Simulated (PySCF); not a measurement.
How methods differ on the excitation energy of Rn

Rn [Rn] (1S) → Rn [Xe] 4f14 5d10 6s2 6p5 7s1 (3P), as a difference of total energies. Calculation: PySCF 2.14, in aug-cc-pVTZ-DK3 (9s8p6d3f, 84 functions); scalar relativity by spin-free X2C-1e. Correlated levels: valence: [Xe] 4f14 5d10 frozen. The calculations carry no spin-orbit coupling.

```tsv
method	excitation energy (eV)
UHF	7.626
MP2 (valence)	7.928
SCS-MP2 (valence)	7.987
CCSD (valence)	7.858
CCSD(T) (valence)	7.855
```

How much does correlation contribute at CCSD(T) (valence)?

7.855 − (7.626) = 0.229 eV, measured against UHF.

A first-order spin-orbit estimate (lowest level to lowest level, LS coupling) adds -1.080 eV.

The promoted electron is Rydberg-like, and one or two diffuse shells describe it only roughly, which tends to raise the upper state.
